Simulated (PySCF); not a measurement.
Species: C₅H₈NOSi (doublet state).
Cartesian coordinates in Å at the GFN2-xTB level; atoms count from 1:
```xyz
16
C5H8NOSi angstrom
N     -2.5708    2.0345    0.2382
C     -1.7434    1.3867   -0.2197
C     -0.7140    0.5609   -0.7595
C     -1.0523   -0.9450   -0.4975
C     -0.3970   -1.3653    0.7588
C      0.9987   -0.9150    0.8980
Si     0.9499    0.8598    0.1496
O      2.0245    1.1529   -1.0368
H     -0.6489    0.7677   -1.8301
H     -2.1312   -1.1059   -0.4700
H     -0.6468   -1.5077   -1.3464
H     -0.9822   -1.6304    1.6204
H      1.6695   -1.5154    0.2724
H      1.3537   -0.9913    1.9223
H      0.9332    1.9117    1.1583
H      2.9495    1.3108   -0.8695
```

The hyperfine couplings belong to this conformer and change with its torsions.

Identity: `N#C[C@@H]1C[CH]C[Si@H]1O` [radical].

Theory: UKS B3LYP, pcH-1 on C H N O Si, non-relativistic, mean-field spin-orbit, GIAO (PySCF 2.14.0). Geometry: GFN2-xTB, one conformer, isolated molecule. The geometry wasn't refined by DFT: couplings that depend on bond lengths, twists or pyramidal angles can differ widely from those at the functional's own minimum. The SCF solution wasn't tested for stability.

(1) The isotropic 13C couplings are +113.6, +53.2, -31.3, -24.9, -3.9 MHz. Assign them to C2; C3; C4; C5; C6.

## Answers

(1) 
```json
{"site": "C2", "a_iso (MHz)": "-3.9", "ρ(0) (bohr⁻³)": "-0.0034", "position": "3 bonds from C5", "distance from C5 (Å)": "3.22", "spin population": "-0.01", "largest |T| (MHz)": "1.3"}
{"site": "C3", "a_iso (MHz)": "+53.2", "ρ(0) (bohr⁻³)": "+0.0474", "position": "2 bonds from C5", "distance from C5 (Å)": "2.47", "spin population": "+0.04", "largest |T| (MHz)": "7.8"}
{"site": "C4", "a_iso (MHz)": "-24.9", "ρ(0) (bohr⁻³)": "-0.0221", "position": "1 bond from C5", "distance from C5 (Å)": "1.48", "spin population": "-0.07", "largest |T| (MHz)": "2.6"}
{"site": "C5", "a_iso (MHz)": "+113.6", "ρ(0) (bohr⁻³)": "+0.1012", "position": "largest spin population", "distance from C5 (Å)": "0.00", "spin population": "+0.98", "largest |T| (MHz)": "153.1"}
{"site": "C6", "a_iso (MHz)": "-31.3", "ρ(0) (bohr⁻³)": "-0.0279", "position": "1 bond from C5", "distance from C5 (Å)": "1.47", "spin population": "-0.08", "largest |T| (MHz)": "2.8"}
```

ρ(0) is the spin density at the nucleus and T the dipolar tensor; a_iso includes a spin–orbit part. Largest spin populations (Mulliken): C5 (+0.98), C6 (-0.08) and C4 (-0.07). C5 is the only atom above +0.15. The positive populations add up to 1.20 and the negative ones to -0.20, together 2S = 1. The angles at C5 add up to 356.1°, so it is nearly planar; its axial dipolar tensor and the negative coupling of its proton fit spin in a p orbital normal to that plane.

The PySCF run behind this (16 atoms in its input) needed 2.8 min of wall time on one thread of Arm Neoverse N1, with a peak memory of 0.97 GiB. The host was shared with other jobs, which can slow a run.
